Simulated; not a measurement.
Values are calculated unless marked as measured or tabulated.
Correlation energies from several functionals, in hartree. Species: Ba [Xe] 6s2; Rf2+ [Rn] 5f14 7s2; No [Rn] 5f14 7s2; Bi [Hg] 6p3; Ne [Ne]. Level of theory: non-relativistic Kohn-Sham, exchange-only B88, spin-polarised, spherical densities, point nucleus (a radial shooting solver on a logarithmic mesh with Libxc functionals). Every spin shell is full or empty, so the densities are truly spherical. Functionals are evaluated on that one density, not self-consistently.

PW92: Ba -5.3541; Rf2+ -11.118; No -10.971; Bi -8.6250; Ne -0.73962
VWN5: Ba -5.3766; Rf2+ -11.161; No -11.013; Bi -8.6602; Ne -0.74318
PZ: Ba -5.3552; Rf2+ -11.133; No -10.984; Bi -8.6312; Ne -0.73699
Wigner: Ba -2.9684; Rf2+ -5.5501; No -5.5264; Bi -4.4144; Ne -0.51457
Chachiyo: Ba -5.2859; Rf2+ -11.008; No -10.860; Bi -8.5306; Ne -0.72409
PBE: Ba -3.0064; Rf2+ -6.6910; No -6.6117; Bi -5.0884; Ne -0.34597
AM05: Ba -4.9931; Rf2+ -10.535; No -10.391; Bi -8.1337; Ne -0.66456
OP (B88): Ba -2.7442; Rf2+ -5.6223; No -5.5635; Bi -4.3834; Ne -0.37680
TPSS: Ba -3.0091; Rf2+ -6.6885; No -6.6091; Bi -5.0838; Ne -0.34937
revTPSS: Ba -3.0472; Rf2+ -6.7359; No -6.6583; Bi -5.1275; Ne -0.36028
SCAN: Ba -3.0149; Rf2+ -6.7664; No -6.6869; Bi -5.1205; Ne -0.34378
B95: Ba -3.6857; Rf2+ -8.3964; No -8.2679; Bi -6.3061; Ne -0.38706
Tao-Mo: Ba -2.9078; Rf2+ -6.5736; No -6.4929; Bi -4.9732; Ne -0.31020

Run times: 5 timed runs behind this took 0.08 to 0.3 s of wall time each (median 0.26 s), on one thread (processor not recorded).
